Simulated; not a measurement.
Final energies of InCl2 ([Cl][In][Cl]) in kcal/mol relative to the state "doublet", each level at its own relaxed geometry (unnamed code in def2-TZVP with def2 ECPs; the program runs unrestricted). A star marks a level that ends at another structure (bonds, symmetry or shape) than PBE0. An optimiser finds the nearest stationary point, so a lower structure may exist.

The multiplicity alone is fixed; the levels may sit in different spatial states of the open shells.

The structure taken as zero, at PBE0/def2-TZVP with def2 ECPs:

```xyz
3

In     0.5142    -0.0463     0.5969
Cl     1.2744     0.3681    -1.5912
Cl    -1.7887    -0.3217     0.9943
```
Charge 0, spin multiplicity 2.

```tsv
state	ends at PBE0 as	PBE	r2SCAN	B3LYP (VWN5)	PBE0
quartet	bonds of the start, bent, 64°, with the ligands Cl···Cl only 2.67 Å apart (C2v)	111.7*	102.3	106.1	[?]
doublet	bonds of the start, bent, 120° (C2v)	0.0	0.0	0.0	0.0
```

### Question
Estimate the withheld PBE0 energies.

### Answer

- quartet, PBE0: 104.8

* quartet, PBE: same bonds, bent, 109° (C2v); against PBE0: Cl–In 2.55 against 2.51 Å; sorted bond angles differing by up to 45°, perhaps another electronic state.

Spin–orbit coupling is left out, which matters for heavy atoms.
